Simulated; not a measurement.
Saddle point of CH3F3OSi, singlet (CH₃F₃OSi ([CH3][O][Si]([F])([F])[F]) → SiHF₃ ([F][SiH]([F])[F]) + CH₂O ([CH2][O]); bonds formed: Si1–H4; bonds broken: Si1–O2, C3–H4), PBE0-D4/def2-TZVP structure:

Si1  (-0.926, 0.272, -0.024)
O2  (0.285, -1.330, -0.192)
C3  (1.219, -0.511, 0.007)
H4  (0.470, 0.911, 0.238)
F5  (-1.620, -0.517, 1.148)
F6  (-1.338, -0.006, -1.518)
F7  (-1.604, 1.708, 0.181)
H8  (1.713, -0.435, 0.991)
H9  (1.800, -0.091, -0.831)
(Å)

Energies are electronic, without zero-point energy. Barriers and step energies count from the start structure reached by relaxing down the imaginary mode; all methods use the PBE0-D4 structures, on which another method's saddle can fall below an end. Computed with an electronic-structure code (basis: def2-TZVPP, with def2-QZVPP for the basis limit); correlated methods freeze the cores. B3LYP uses VWN-RPA correlation. Extrapolation: Hartree–Fock as exp(−7.88 √X), correlation as X^−2.97.

| method | barrier (eV) | step energy (eV) |
| --- | --- | --- |
| SPW92 | ? | 2.310 |
| PBE-D4 | 3.311 | 1.946 |
| BLYP-D4 | 3.443 | 1.795 |
| r2SCAN-D4 | 3.491 | 2.127 |
| B97M-V | ? | 2.092 |
| PBE0-D4 | 3.570 | 2.138 |
| B3LYP-D4 | 3.646 | 1.976 |
| r2SCAN0-D4 | 3.674 | 2.251 |
| BHLYP-D4 | 3.889 | 2.153 |
| CAM-B3LYP-D4 | 3.764 | 2.087 |
| wB97X-V | 3.676 | 2.072 |
| wB97M-V | 3.638 | 2.054 |
| B2PLYP | 3.712 | 1.998 |
| PBE-QIDH | 3.752 | 2.224 |
| RPA on PBE | 3.657 | 1.884 |
| HF | 4.111 | 2.055 |
| MP2 | ? | 2.100 |
| CCSD | 3.852 | 2.067 |
| CCSD(T) | 3.747 | 2.025 |

Problem. Fill in the withheld barriers. (To be estimated.)

Solution. Computed: SPW92 3.317; B97M-V 3.577; MP2 3.821 eV. Each is the energy of the saddle less that of the start structure, by the same method.

For comparison, the barrier by CCSD(T) at an estimated basis limit (MP2 extrapolated from triple and quadruple zeta, plus CCSD(T) − MP2 in triple zeta) is 3.757 eV.

The T1 diagnostic stays at or below 0.016.

Labels in which every atom is bracketed show which atoms are joined, not bond orders.

For scale, one of the runs: CCSD(T)/def2-TZVPP, 239 basis functions, launched by `dft run in.yaml --threads 8 --pin off --events-out ev --progress --plain --max-ram 19148MiB`. The run took 89 s on 8 CPU threads of an Intel Xeon Platinum 8488C (shared host), with 5.1 GiB of host memory at its peak.
